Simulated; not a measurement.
`F[SiH2]CC[SiH3]` + `CN[SiH3]` → `CN([SiH3])[SiH3]` + `CC[SiH2]F` at 600 K and 1 bar (ligand exchange at the Si–C bond).

Program: an electronic-structure code. Geometries: PBE0-D4/def2-TZVP. ΔE: electronic, gas phase. CCSD(T)/CBS adds triple-zeta CCSD(T) − MP2 to the extrapolated MP2 energy (def2 sets, frozen cores). This one scheme is used for every species. Each species was taken in one conformer, which may not be the lowest.

```tsv
species	CCSD(T)/CBS energy (Eh)	H − E (kJ/mol)	S (J/(mol·K))
`F[SiH2]CC[SiH3]`	-759.53495	338.5	492.0
`CN[SiH3]`	-386.04948	257.3	374.7
`CN([SiH3])[SiH3]`	-676.35037	316.6	459.6
`CC[SiH2]F`	-469.26003	279.5	403.5
```

H − E and S are ideal-gas, rigid-rotor, harmonic terms from PBE0-D4/def2-TZVP, for one conformer and one mirror image of each species. 1 Eh = 2625.50 kJ/mol, R = 8.31446 J/(mol·K).

Q: By hand: ΔE, ΔH, ΔS and ΔG.

A: ΔE = (-676.35037) + (-469.26003) − (-759.53495) − (-386.04948) = -0.02597 Eh = -68.2 kJ/mol. Δ(H − E) = 316.6 + 279.5 − 338.5 − 257.3 = 0.3, so ΔH = -67.9 kJ/mol. ΔS = 459.6 + 403.5 − 492.0 − 374.7 = -3.6 J/(mol·K). ΔG = -67.9 − 600 × (-3.6)/1000 = -65.7 kJ/mol.

Q: By hand: the equilibrium constant, and the temperature at which ΔG would vanish if ΔH and ΔS stayed fixed.

A: log₁₀ K = −ΔG/(RT ln 10) = 5.7. ΔG = 0 at ΔH/ΔS = 18861 K, far beyond where these terms or the molecules hold.

The number of gas molecules stays the same, so ΔS is small and ΔH decides. A doubt of 5 kJ/mol in ΔE shifts log₁₀ K by 0.4 here. Other conformers and mirror images would add mixing entropy, several J/(mol·K) or more a flexible species. Modes under 60 cm⁻¹, often nearly free rotors, make the harmonic entropy too high. These are equilibria of isolated gas molecules and say nothing of rates. Largest T1 diagnostic: 0.011 (customary marks: 0.02 for closed shells, 0.045 for open ones).

Wall times of runs on species here (10 to 14 atoms): PBE0-D4/def2-TZVP relaxation (4 runs), 16 to 33 s each on 2 to 4 threads, plus one NVIDIA H100 GPU for one of the runs; PBE0-D4/def2-TZVP vibrational analysis (4 runs), 87 s to 2.8 min each on 2 to 4 threads, plus one NVIDIA H100 GPU for one of the runs. They ran on various AMD EPYC and Intel Xeon processors (where recorded). Some hosts and some GPUs were shared, so the times are rough. The program was a development build.
